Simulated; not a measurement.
Isoelectronic series with 6 electrons, all held in the configuration [He] 2s2 2p2, which need not be the ground one along the series. Calculated with a radial shooting solver on a logarithmic mesh with Libxc functionals: scalar-relativistic Kohn-Sham, SCAN, spin-polarised, spherical densities, finite nucleus; open shells are filled with parallel spins first (spin-orbit coupling, left out, can overturn this in heavy ions); meta-GGA in the generalised Kohn-Sham scheme; Fermi nuclear charge, rms radius of each element as measured or else 0.836 A^(1/3) + 0.57 fm. Total energies (hartree) and mean radii <r> (bohr):

ion     E (hartree)    2p up  2s down    2s up
Am89+   -15239.4551  0.04938  0.05319  0.05311
Cf92+   -16417.3569  0.04753  0.05069  0.05062
Md95+   -17665.6909  0.04578  0.04830  0.04824
Bh101+  -20400.7978  0.04256  0.04381  0.04376

Cost: 4 timed runs behind this took 0.14 to 0.15 s of wall time each, on one thread (processor not recorded).
